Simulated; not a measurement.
`BB(N)O` + `C1=NC1` → `BC1C=N1` + `NBO`  (formal exchange of groups at a B–B bond)

Computed with an electronic-structure code on PBE0-D4/def2-TZVP structures; ΔE is electronic, products minus reactants. CCSD(T)/CBS adds triple-zeta CCSD(T) − MP2 to the extrapolated MP2 energy (def2 sets, frozen cores). This one scheme is used for every species. Functionals use def2-TZVPP. B3LYP here is the variant with VWN-RPA as its local correlation; programs differ in this. HSE06 is defined as in plane-wave codes. One conformer a species, not always the lowest.

Problem. Is it downhill or uphill in electronic energy at CCSD(T)/CBS, and by how much? (Best estimate.)

Solution. The program gave: Downhill: ΔE = -0.62 eV.

Problem. What do these levels give: LDA (SPW92), r2SCAN-D4, B97M-V, B3LYP-D4, HSE06-D4, BHLYP-D4, PBE-QIDH, BLYP, r2SCAN, HF/def2-SVP, CCSD/def2-TZVPP, CCSD(T)/def2-TZVPP? (An estimate is asked.)

Solution. The calculation gave: LDA (SPW92) -0.66, r2SCAN-D4 -0.67, B97M-V -0.62, B3LYP-D4 -0.65, HSE06-D4 -0.61, BHLYP-D4 -0.63, PBE-QIDH -0.62, BLYP -0.67, r2SCAN -0.67, HF/def2-SVP -0.57, CCSD/def2-TZVPP -0.58, CCSD(T)/def2-TZVPP -0.61 eV.

Largest T1 diagnostic among the species: 0.013.

From BLYP to BHLYP (50 % exact exchange), in def2-TZVPP and without D4, ΔE moves by +0.04 eV. Leaving LDA and LC-ωPBE aside and taking each functional with its dispersion term where it has one, the values, not all of them listed here, spread over 0.10 eV, from BLYP-D4 to ωB97X-V. LDA lies −0.04 eV from PBE without D4.

Wall times of runs on species here (6 to 9 atoms): BLYP-D4/def2-TZVPP single point (4 runs), 0.9 to 1.8 s each; PBE0-D4/def2-TZVPP single point (4 runs), 1.1 to 2 s each; wB97X-V/def2-TZVPP single point (4 runs), 3.5 to 6.5 s each; PBE0-D4/def2-TZVP vibrational analysis (4 runs), 30 to 80 s each. They ran on 2 threads of Arm Neoverse V1 or Intel Xeon at 2.8 GHz (where recorded). Some hosts were shared with other jobs. The program was a development build.
